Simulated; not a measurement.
The numbers below are computed, except where a source is named.
Task: These are the eigenvalues of the occupied orbitals of an atom or ion with whole-number occupations (hartree). Code: a radial shooting solver on a logarithmic mesh with Libxc functionals. Model: Dirac Kohn-Sham, RPBE, spin-unpolarised, spherical densities, point nucleus.

1s1/2: -4607.101
2s1/2: -871.6774
2p1/2: -841.0267
2p3/2: -675.6972
3s1/2: -222.9210
3p1/2: -209.0636
3p3/2: -170.6412
3d3/2: -149.1344
3d5/2: -141.4906
4s1/2: -58.49909
4p1/2: -52.20967
4p3/2: -42.03096
4d3/2: -32.15107
4d5/2: -30.30106
4f5/2: -17.29718
4f7/2: -16.80184
5s1/2: -13.82394
5p1/2: -11.32938
5p3/2: -8.83339
5d3/2: -5.20638
5d5/2: -4.83586
6s1/2: -2.78611
6p1/2: -2.05751
6p3/2: -1.65031
5f5/2: -1.02959
5f7/2: -0.98515

Which element is it, and in what charge state? The configuration may be excited. Open shells, if any, fill j = l - 1/2 first.

Result: Z = 95, americium, charge +3: Am3+ in [Hg] 5f7 6p5. The list shows which subshells hold electrons but not how many an open one holds; the 1s level, -4607.1 hartree, gives Z - s = 96.0 by -(Z - s)^2/2, which with screening and relativity narrows Z to a few neighbours, and the depths of the outer levels then fix element, charge and occupations together.

Run time: the run behind this took 0.35 s (wall time) on one thread (processor not recorded).
